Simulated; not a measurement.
Someone proposes this structure and relaxes it. [ZnH2]+ (intended: bonds Zn1–H2, Zn1–H3), bond Zn1-H2 stretched by 1.4 A.

```xyz
3

Zn    -0.0766     0.4597    -0.0248
H      0.3997    -2.3973     0.1293
H     -0.3230     1.9377    -0.1045
```
Charge +1, spin multiplicity 2.

### Question
Where does a relaxation with frozen-core CCSD(T)/def2-TZVP, unrestricted as run take it?

### Answer
After 8 energy evaluations the energy has fallen by 7.76 kcal/mol and the intended bonds are there. Against the start: Newly counted as bonds: Zn1–H2 (2.90 → 1.67 Å). The end point (D∞h): saddle of order 2, 127i, 127i cm⁻¹. The lowest imaginary mode moves mainly H3, H2.
Followed downhill from there, the structure relaxes by a further 0.10 kcal/mol and now the bonds are those of the previous point (now against before: sorted bond angles differing by up to 28°). The end point (C2v): minimum.

Final geometry:
```xyz
3

Zn    -0.0012     0.0076     0.1411
H      0.2665    -1.5984    -0.1797
H     -0.2618     1.5703    -0.3531
```

<S²> of the reference determinant is 0.91 against 0.75 for a pure state. Frozen core orbitals: 5, fewer than the noble-gas cores hold. The multiplicity was held at 2; other spin states were not compared, and one may lie lower. Bonds are judged by distance (1.2 times the sum of covalent radii, 1.32 for bridging hydrogen, 1.5 where pieces are held stiffly; atoms across a flat four-ring of two O, N, S or halogen bridges, and doubly bridged s-block atoms, are not joined).

The first relaxation and Hessian took very roughly 7 core-minutes.
